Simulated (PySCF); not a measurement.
`F[PH+](F)Br` (charge +1). Method: PySCF, PBE0-D3(BJ)/def2-SVP geometry optimisation, gas phase.

```
atom  x, y, z in Å
F1    -0.6272    1.2405   -0.6823
P2    -0.0774    0.0010    0.0439
F3    -0.6546   -1.2101   -0.7085
Br4    1.9986   -0.0222   -0.0052
H5    -0.6308   -0.0069    1.3345
```

(1) Which two atoms are farthest apart?

(2) Work out the bond lengths F1–P2, P2–F3, P2–Br4, P2–H5 in Å.

(3) How far apart are these pairs, which share no bond: F1···F3, F1···H5, F3···H5, Br4···H5?

(4) What are the angles F1–P2–Br4, F3–P2–Br4, F1–P2–H5, F3–P2–H5, Br4–P2–H5, F1–P2–F3?

(5) What is the repulsion energy of the bare nuclei, Σ ZA·ZB/RAB?

(6) How far are the heavy atoms from their best plane (unweighted least squares)?

(7) Where is the centre of mass (commonest isotopes), and what is the radius of gyration?

(8) Write the matrix of distances between heavy atoms (Å, lower triangle).

## Answers

(1) F1···Br4 and F3···Br4, 2.991 Å.

(2) For F1–P2 the difference vector is (0.5498, -1.2395, 0.7262) Å, of length 1.5382 Å. F1–P2 1.538; P2–F3 1.538; P2–Br4 2.077; P2–H5 1.404 Å.

(3) F1···F3 2.451 Å (2 bonds apart); F1···H5 2.371 Å (2 bonds apart); F3···H5 2.371 Å (2 bonds apart); Br4···H5 2.951 Å (2 bonds apart).

(4) From the scalar product of the two bond vectors; for F1–P2–Br4 it is -1.1345 Å² over 1.5382 × 2.0767 Å², cos θ = -0.3552. F1–P2–Br4 110.8°; F3–P2–Br4 110.8°; F1–P2–H5 107.3°; F3–P2–H5 107.3°; Br4–P2–H5 114.6°; F1–P2–F3 105.6°.

(5) 371.56 Eh over 10 pairs, with full nuclear charges and distances in bohr; the largest single term is 133.78 Eh (P2 with Br4).

(6) 0.247 Å rms; F1 0.16, P2 0.43, F3 0.16, Br4 0.11 Å (magnitudes).

(7) Mass 148.897 u; centre at (0.875, -0.008, -0.162) Å; Rg = √(Σ m r²/M) = 1.397 Å. As Ia + Ib + Ic = 2 Σ m r², the three principal moments sum to 581.5 u·Å².

(8) 
```
F1    0.000
P2    1.538  0.000
F3    2.451  1.538  0.000
Br4   2.991  2.077  2.991  0.000
```

Not checked by PBE0-D3(BJ)/def2-SVP frequencies.

Time and hardware: the PBE0-D3(BJ)/def2-SVP geometry optimisation behind this (5 atoms in its input) took 5.2 s of wall time on one thread of AMD EPYC 9R45, with a peak memory of 0.45 GiB. The host was shared with other jobs, which can slow a run.
